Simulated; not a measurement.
CH$_{5}$B$_{2}$N, SMILES `BC=NB`. The species carries charge 0 and has multiplicity 1.

Cartesian coordinates in Å:
```
B -0.0630 1.1562 -1.3535
C -0.7782 0.2447 -0.3077
N -0.1249 -0.4446 0.5179
B 0.6005 -1.1684 1.3845
H -0.7049 1.7903 -2.1363
H 1.1285 1.2018 -1.3514
H -1.8728 0.1770 -0.2647
H 0.9297 -2.2761 1.0709
H 0.8850 -0.6809 2.4404
```

Task: What are the harmonic wavenumbers in cm⁻¹ at PBE0-D4/def2-TZVP (finite differences of forces, unscaled)? (An estimate is asked.)

Result: Computed: 101, 156, 339, 439, 442, 802, 871, 914, 922, 1002, 1036, 1057, 1221, 1231, 1412, 1882, 2570, 2602, 2647, 2699, 3038.

Task: Is this a minimum?

Result: Yes, all 21 modes are real.

Task: Give the ideal-gas thermochemistry at 298.15 K and 1 bar (rigid rotor, harmonic oscillator; point group Cs, symmetry number 1).

Result: Zero-point energy 163.8 kJ/mol; H(298) − E = 180.7 kJ/mol; entropy 298.6 J/(mol·K), of which translation 158.3, rotation 99.1, vibration 41.3; G(298) − E = 91.6 kJ/mol.

Wall times of runs on this molecule (9 atoms): PBE0-D4/def2-TZVP relaxation, 25 s; PBE0-D4/def2-TZVP vibrational analysis, 92 s. They ran on 2 threads of Arm Neoverse V1. The hosts were shared, so the times are rough. The program was a development build.
